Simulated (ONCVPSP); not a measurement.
Building the ONCV potential for rhodium (LDA (Perdew-Zunger), fully relativistic).

The input file (ONCVPSP 4.0.1):

```
# ATOM AND REFERENCE CONFIGURATION
# atsym  z   nc   nv     iexc    psfile
  Rh 45.00    8    2        3      upf
#
#   n    l    f
    1    0    2.00
    2    0    2.00
    2    1    6.00
    3    0    2.00
    3    1    6.00
    3    2   10.00
    4    0    2.00
    4    1    6.00
    4    2    8.00
    5    0    1.00
#
# PSEUDOPOTENTIAL AND OPTIMIZATION
# lmax
    2
#
#   l,   rc,      ep,       ncon, nbas, qcut
    0    2.70    0.00    4    9    3.10
    1    2.30    0.42    5    9    3.50
    2    1.35    0.00    4    7    7.80
#
# LOCAL POTENTIAL
# lloc, lpopt,  rc(5),   dvloc0
    4    5    1.10    1.00
#
# VANDERBILT-KLEINMAN-BYLANDER PROJECTORs
# l, nproj, debl
    0    2    3.10
    1    2    3.80
    2    1    2.30
#
# MODEL CORE CHARGE
# icmod, fcfact, rcfact
    1    0.35    0.00
#
# LOG DERIVATIVE ANALYSIS
# epsh1, epsh2, depsh
   -2.00    5.00    0.02
#
# OUTPUT GRID
# rlmax, drl
    6.00    0.01
#
# TEST CONFIGURATIONS
# ncnf
    4
# nvcnf
#   n    l    f
    2
    4    2    8.00
    5    0    0.00
#
    2
    4    2    7.00
    5    0    0.00
#
    2
    4    2    6.00
    5    0    0.00
#
    3
    4    2    8.00
    5    0    0.00
    5    1    1.00
#
```

Command:

```bash
oncvpspr.x < Rh.dat > Rh.out
```

Resulting log (shortened: citation, most of the input echo, consistency checks and plot data are left out):

```
ONCVPSP  (Optimized Norm-Conservinng Vanderbilt PSeudopotential)
relativistic version 4.0.1

#   n    l    f        energy (Ha)
    1    0    2.00    -8.4510879D+02
    2    0    2.00    -1.2252382D+02
    2    1    6.00    -1.0820802D+02    -1.1351424D+02
    3    0    2.00    -2.1877185D+01
    3    1    6.00    -1.7434294D+01    -1.8347539D+01
    3    2   10.00    -1.0980061D+01    -1.1160365D+01
    4    0    2.00    -3.0321219D+00
    4    1    6.00    -1.8106590D+00    -1.9561716D+00
    4    2    8.00    -2.2021265D-01    -2.3472583D-01
    5    0    1.00    -1.6880199D-01

Reference configufation results
  iterations    28
  all-electron total energy (Ha)   -4.78040882D+03

Begin loop to  construct optimized pseudo wave functions
and semi-local pseudopoentials for all angular momenta

   Wellstate for l =  0  n =  8 kap= -1
     eigenvalue =   2.9312
     asymptotic potential =   3.4312
     half-point radius =  4.8914

Calculating optimized projector #   1

 for l=   0

    Fraction of norm inside rc  0.370312
    Optimizing pswf for qcut=   3.10 a_B^-1,  ecut=   4.81 Ha
    Residual kinetic energy error=  5.98D-05 Ha
 ERROR pspot:  first pseudo wave function has node,          program will stop
 ERROR pspot: try changing psp parameters for this l
```

The run stopped because the optimised pseudo-wave of the first projector has a node, so the radial equation cannot be inverted for a potential.

The run took about 0.37 s on one core of a shared server CPU.
